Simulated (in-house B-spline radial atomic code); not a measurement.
Radial electron density of the seaborgium ion Sg⁴⁺, [Rn] 5f14 6d1 8s1. Computed with a radial B-spline atomic code at the basis-set limit: Dirac-Hartree-Fock, average of configuration, Fermi nucleus of rms radius 5.96664 fm.

Columns: r (bohr), 4πr²n(r) (electrons per bohr), bar.

```
0.000189    6.218 #
 0.00024    8.772 ##
0.000306    12.25 ###
0.000389    16.79 ###
0.000496    22.84 #####
0.000631    30.61 ######
0.000804    40.63 ########
 0.00102    52.95 ###########
  0.0013    68.34 ##############
 0.00166    86.77 ##################
 0.00211    107.3 ######################
 0.00269    129.5 ###########################
 0.00342    150.8 ###############################
 0.00436    168.9 ###################################
 0.00555    179.9 #####################################
 0.00706    181.4 ######################################
 0.00899    173.6 ####################################
  0.0114    161.6 #################################
  0.0146    154.7 ################################
  0.0186    163.2 ##################################
  0.0236    186.4 #######################################
  0.0301      209 ###########################################
  0.0383    208.3 ###########################################
  0.0488    185.5 ######################################
  0.0621    174.7 ####################################
   0.079    197.5 #########################################
   0.101    212.5 ############################################
   0.128    177.8 #####################################
   0.163    143.6 ##############################
   0.208    158.5 #################################
   0.264    153.4 ################################
   0.337     96.5 ####################
   0.429    63.18 #############
   0.546    62.96 #############
   0.695    52.76 ###########
   0.884    34.57 #######
    1.13    20.48 ####
    1.43    10.71 ##
    1.83    4.079 #
    2.32    1.132 
    2.96   0.1897 
    3.77   0.2445 
     4.8   0.3424 
    6.11   0.1494 
    7.77  0.02062 
     9.9 0.0007488 
    12.6 5.66e-06 
      16 6.623e-09
```

On this grid the curve has 5 maxima, near 0.00706, 0.0301, 0.101, 0.208, 4.8 bohr.

The 6d5/2 radial function P(r) = rR(r), positive near the nucleus, with its small component Q(r) (sign convention: Q ≈ (P' + κP/r)/2c):

```csv
r (bohr),P,Q
0.00555,0.001285,-0.0001666
0.00899,0.00462,-0.0005965
0.0146,0.01553,-0.001999
0.0236,0.04577,-0.005905
0.0383,0.1114,-0.01462
0.0621,0.1893,-0.02668
0.101,0.1365,-0.02818
0.163,-0.1512,-0.00432
0.264,-0.2203,0.0171
0.429,0.2882,0.001057
0.695,0.246,-0.01052
1.13,-0.5641,0.0007145
1.83,-0.8215,0.005816
2.96,-0.3565,0.002651
4.8,-0.03653,0.0002678
```

Timing: the run behind this took 1.7 s on one thread (processor not recorded).
